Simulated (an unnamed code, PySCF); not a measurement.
Pulling on the N5–H6 bond in BH6N (SMILES B.N) (multiplicity 1 held, fragments rigid). Energies count from the point at 1.016 Å.
Geometry at that point (charge 0, multiplicity 1):
| atom | x (Å) | y (Å) | z (Å) |
|---|---|---|---|
| B | 0.2411 | 0.7165 | 0.5414 |
| H | 1.0605 | 0.2665 | 1.3068 |
| H | 0.6902 | 1.5428 | -0.2170 |
| H | -0.7851 | 1.0601 | 1.0786 |
| N | -0.1889 | -0.5612 | -0.4241 |
| H | -0.5824 | -1.3176 | 0.1283 |
| H | 0.6167 | -0.9253 | -0.9248 |
| H | -0.8834 | -0.2803 | -1.1103 |

R- and RO- levels are restricted; in cc, def2 and unpolarised 6-31G sets they are followed outwards from rest. Unrestricted levels (U-) break spin symmetry where that is lower. Active spaces are followed from a long bond inwards. Levels need not reach the same state.

Frozen-core correlation. Rows in 6-31G* carry no dispersion term and start afresh at each structure (6-31G* with six Cartesian d functions). MP2/6-31G* freezes PySCF's default core.

The values were computed with the unnamed code (Gaussian basis) for Hartree–Fock, density functionals and correlated methods; PySCF for 6-31G* rows. Each number belongs to the level named beside it.

Energies in kJ/mol.

| R (Å) | U-B3LYP/6-31G* | R-wB97X-V/cc-pVTZ | U-wB97X-V/cc-pVTZ | R-MP2/6-31G* | U-SCS-MP2/cc-pVTZ | FIC-MRCISD+Q on CASSCF(2,2)/cc-pVTZ |
|---|---|---|---|---|---|---|
| 0.813 | 146 | 138 | 138 | 149 | 137 | 136 |
| 0.914 | 30 | 27 | 27 | 30 | 26 | 26 |
| 1.016 | 0 | 0 | 0 | 0 | 0 | 0 |
| 1.118 | 16 | 18 | 18 | 17 | 19 | 19 |
| 1.219 | 55 | 60 | 60 | 57 | 61 | 60 |
| 1.372 | 131 | 141 | 141 | 137 | 141 | 138 |
| 1.524 | 209 | 227 | 227 | 219 | 246 | 219 |
| 1.778 | 326 | 360 | 360 | 342 | 422 | 333 |
| 2.032 | 400 | 469 | 440 | 438 | 483 | 411 |
| 2.337 | 440 | 570 | 476 | 517 | 507 | 464 |
| 2.743 | 459 | 666 | 489 | 568 | 516 | 492 |
| 3.251 | 466 | 745 | 493 | 571 | 518 | 502 |

Doubts at one or more of the structures used: a spin-contaminated determinant (U-B3LYP/6-31G*, U-wB97X-V/cc-pVTZ, U-SCS-MP2/cc-pVTZ); a restricted determinant that unrestricted orbitals would lower (R-wB97X-V/cc-pVTZ, R-MP2/6-31G*).

The unnamed code is a program for electronic structure.
